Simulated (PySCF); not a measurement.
## Nuclear repulsion and electron count by hand

System: F$_{2}$Si, charge +1, doublet, at a GFN2-xTB geometry (a state made from the parent by changing its charge; the spin is typed, not shown lowest). Level: HF/def2-SVPD in PySCF. Sums are taken with unrounded values, so a last digit can differ.

Coordinates (Å):

```
atom         x         y         z
----  --------  --------  --------
F1    -1.31552  -0.40463   0.01045
Si2   -0.01740   0.44993   0.03736
F3     1.34259  -0.29526  -0.06856
```

### Question
Work out the nuclear repulsion energy and the numbers of alpha and beta electrons.

### Answer
In atomic units each pair adds Z_i Z_j / r_ij, with r in bohr (1 bohr = 0.529177 Å).
| pair | r (Å) | r (bohr) | Z_i Z_j | term (Eh) |
|---|---|---|---|---|
| F1-Si2 | 1.5544 | 2.9373 | 126 | 42.8958 |
| F1-F3 | 2.6615 | 5.0296 | 81 | 16.1048 |
| Si2-F3 | 1.5544 | 2.9373 | 126 | 42.8958 |
The sum is 101.8964 Eh; PySCF gives 101.8964 Eh. The atomic numbers add up to 32, so at charge +1 there are 31 electrons; multiplicity 2 means 1 unpaired, so 16 alpha and 15 beta.
